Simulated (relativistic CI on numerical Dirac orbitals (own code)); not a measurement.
# Level scheme of Lr LXXXVI

Calculated at this level of theory: Dirac-Coulomb-Breit CI, KLI orbitals optimised for each configuration, QED by a radiative potential, unscaled Slater integrals (own radial code, finite nucleus).

Configurations in the expansion (outside the closed core [Ne]): 3s2 3p6, 3s2 3p5 3d, 3s 3p6 3d, 3s2 3p5 4s, 3s2 3p5 4p, 3s2 3p5 4d, 3s2 3p5 4f, 3s 3p6 4s, 3s 3p6 4p, 3p6 3d 4p, 3s 3p6 4d, 3s 3p6 4f, 3s2 3p5 5s, 3s2 3p5 5p, 3s2 3p5 5d, 3s2 3p5 5f, 3s2 3p5 5g, 3s 3p6 5s, 3s2 3p5 6s, 3s2 3p5 6p, 3s 3p6 5p, 3s2 3p5 6d, 3p6 3d2, 3p5 3d3, 3p5 3d2 4s, 3p5 3d2 4p, 3p5 3d2 4d, 3p5 3d2 4f, 3p6 3d 4s, 3p5 3d 4s2, 3p5 3d 4s 4p, 3p5 3d 4s 4d, 3p5 3d 4s 4f. Double excitations out of closed p, d and f shells are left out; levels of such configurations are missing from the list, as are those of other unlisted configurations, and high levels can miss mixing partners. These lack a partner that the ground configuration has and come out too high: 3s2 3p5 5s, 3s2 3p5 5p, 3s2 3p5 5d, 3s2 3p5 5f, 3s2 3p5 5g.

```tsv
No.	Configuration	Term	J	E (10³ cm⁻¹)	%	Next component (%)
1	3s2 3p6	1S	0	0.0	100	
2	3s2 3p5 3d	3P°	0	2969.8	100	
3	3s2 3p5 3d	3P°	1	3126.0	59	37 3D°
4	3s2 3p5 3d	3F°	3	3138.4	54	39 1F°
5	3s2 3p5 3d	3D°	2	3200.0	53	19 1D°
6	3s2 3p5 3d	3F°	4	5959.3	100	
7	3s2 3p5 3d	1D°	2	6036.5	47	42 3P°
8	3s2 3p5 3d	3D°	3	6169.4	71	27 1F°
9	3s2 3p5 3d	1P°	1	6531.4	59	25 3P°
10	3s2 3p5 3d	3F°	2	17845.3	74	20 1D°
11	3s2 3p5 3d	3D°	1	18322.7	48	37 1P°
12	3s2 3p5 3d	3P°	2	20788.5	47	36 3D°
13	3s2 3p5 3d	3F°	3	20847.0	44	34 1F°
14	3s 3p6 3d	3D	1	20914.4	100	
15	3s 3p6 3d	3D	2	21009.7	64	36 1D
16	3s 3p6 3d	3D	3	23820.5	100	
17	3s 3p6 3d	1D	2	24006.2	64	36 3D
18	3s2 3p5 4s	3P°	2	39675.3	100	
19	3s2 3p5 4s	1P°	1	39727.6	66	34 3P°
20	3s2 3p5 4p	3P	1	40844.3	50	31 3S
21	3s2 3p5 4p	3D	2	40860.0	50	33 1D
22	3p6 3d2	3F	2	42032.3	69	26 1D
23	3p6 3d2	3P	0	42358.2	63	37 1S
24	3p6 3d2	3F	3	44892.6	100	
25	3p6 3d2	3P	2	45027.4	50	26 1D
26	3p5 3d3(2D)	3D°	2	45051.9	28	16 3F°
27	3p6 3d2	1G	4	45060.8	77	23 3F
28	3p6 3d2	3P	1	45105.2	100	
29	3p5 3d3(2D)	3P°	1	45147.7	25	23 3D°
30	3p5 3d3(2D)	3F°	3	45169.8	26	19 3G°
31	3p5 3d3(2D)	3P°	0	45175.7	52	39 5D°
32	3s2 3p5 4p	3D	3	46603.2	100	
33	3s2 3p5 4p	1P	1	46603.3	56	37 3S
34	3s2 3p5 4p	3P	2	46680.6	67	33 1D
35	3s2 3p5 4p	1S	0	46944.0	64	35 3P
36	3p5 3d3(4F)	5F°	3	47788.1	38	23 3D°
37	3p6 3d2	3F	4	47851.8	77	23 1G
38	3p5 3d3(4F)	5G°	4	47853.1	33	23 3F°
39	3p5 3d3(2P)	3P°	2	47880.3	22	21 5S°
40	3p5 3d3(2G)	3H°	6	47923.7	41	27 3I°
41	3p5 3d3(4F)	5D°	2	47934.9	39	23 3F°
42	3p5 3d3(2F)	3G°	5	47941.3	34	33 3H°
43	3p5 3d3(4F)	5D°	1	47943.9	39	34 3D°
44	3p5 3d3(4F)	3G°	3	47968.0	42	17 3D°
45	3p5 3d3(2G)	3F°	4	47970.0	26	25 3H°
```

Energies count from the lowest computed level; ° marks odd parity. Percentages are summed over parent terms; the parents shown are those of the largest component, closed shells are left out there.

The mean weight of the leading LS term, summed over parents, in these 45 levels is 60 %, and that of the leading jj configuration (from the same eigenvectors) 100 %, so jj coupling describes them better and the LS labels are nominal.

At this charge energies of transitions that change n are usually good to better than 1 %, and those within a shell (Δn = 0) to a few per cent.

LS names give the leading component of a level, which can be under half, so a name can repeat, a term be missing and a line seem to break the LS rules.

The run behind this took 3.8 s of wall time on one thread of Intel Xeon 6975P-C (Granite Rapids). The host was shared with other jobs.
